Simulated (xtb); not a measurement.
CH$_{3}$Cd, charge +2, doublet, geometry from GFN2-xTB of the parent state (such geometries of metal compounds can be far from the true shape) (a state made from the parent by changing its charge; the spin is typed, not shown lowest).

The xtb input:
```
$ xtb mol.xyz --gfn 1 --chrg 2 --uhf 1 --json

# file mol.xyz
5

Cd    -0.24990741    -0.15685804    -0.19594938
C      1.26333355     0.79294976     0.99056455
H      1.79956127    -0.02050473     1.49205259
H      0.72593198     1.44551340     1.68777248
H      1.89006125     1.34647864     0.28235779
```

Problem. What does this run give for the total energy, partial charges (Mulliken, not CM5) in atom order?

Solution. 
```
Item                                                                 Result
-----------------------------  --------------------------------------------
total energy                                                     -3.2889 Eh
partial charges in atom order  Cd1 1.23, C2 0.19, H3 0.19, H4 0.19, H5 0.19
```
